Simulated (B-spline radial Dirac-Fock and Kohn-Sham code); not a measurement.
# Binding energies of Bk³⁵⁺

System: Bk³⁵⁺ in the configuration 1s2 2s2 2p6 3s2 3p6 3d10 4s2 4p6 4d10 4f14 5s2; nuclear rms radius 5.8153 fm (A = 247).

The run's input, task.json:

```json
{"items": [{
  "Z": 97,
  "q": 35,
  "cfg": [[1, 0, 2], [2, 0, 2], [2, 1, 6], [3, 0, 2], [3, 1, 6], [3, 2, 10], [4, 0, 2], [4, 1, 6], [4, 2, 10], [4, 3, 14], [5, 0, 2]],
  "A": 247,
  "rrms": 5.8153,
  "do": ["binding"]
}]}
```

Launch: `python xray_run.py task.json out`

Calculated with a radial B-spline solver, using ΔSCF Dirac-Fock with Breit, self-energy and vacuum polarisation, finite nucleus, configuration average. No correlation. Energies are counted from the vacuum level.

All terms are in eV, carry their sign (relaxation lowers the binding energy) and add up to the binding energy; ⟨r⟩ is the mean radius of the orbital in the initial state.

```tsv
subshell	−ε (Koopmans)	relaxation	Breit	QED	binding energy	⟨r⟩ (bohr)
K (1s)	133698.8	-90.89	-577.80	-309.94	132720.2	0.013
L1 (2s)	26592.3	-47.85	-74.11	-53.19	26417.2	0.052
L2 (2p1/2)	25706.9	-53.90	-122.64	-5.64	25524.7	0.042
L3 (2p3/2)	20701.0	-46.92	-62.75	-7.31	20584.0	0.053
M1 (3s)	7722.1	-21.40	-15.53	-12.55	7672.6	0.135
M2 (3p1/2)	7318.6	-23.03	-25.79	-1.74	7268.0	0.127
M3 (3p3/2)	6133.9	-19.45	-12.55	-2.04	6099.8	0.146
M4 (3d3/2)	5510.5	-23.00	-11.53	0.80	5476.7	0.126
M5 (3d5/2)	5278.9	-21.84	-7.83	0.24	5249.4	0.131
N1 (4s)	2840.1	-4.93	-4.21	-3.48	2827.5	0.291
N2 (4p1/2)	2652.4	-5.18	-6.82	-0.42	2640.0	0.288
N3 (4p3/2)	2324.6	-3.84	-3.11	-0.53	2317.1	0.323
N4 (4d3/2)	2030.7	-4.25	-2.55	0.23	2024.1	0.316
N5 (4d5/2)	1970.3	-3.85	-1.61	0.08	1964.9	0.326
N6 (4f5/2)	1586.1	-4.75	-0.75	0.22	1580.9	0.306
N7 (4f7/2)	1569.6	-4.52	-0.31	0.16	1564.9	0.311
O1 (5s)	1353.4	-0.52	-1.44	-1.14	1350.3	0.555
```

For the deepest level, K (1s), the Breit terms make up -0.435 % of the binding energy, QED -0.234 % and orbital relaxation -0.068 %.

Spin-orbit splittings: 2p 4940.7 eV, 3p 1168.2 eV, 3d 227.3 eV, 4p 322.9 eV, 4d 59.18 eV, 4f 15.94 eV.

Going to the tabulated ground configuration of the next ion removes an electron from O1 (5s), computed at 1350.3 eV. NIST lists 1360 ± 70 eV as the ionisation energy of this species (theoretical), +9.70 eV from the computed value, within the stated uncertainty.
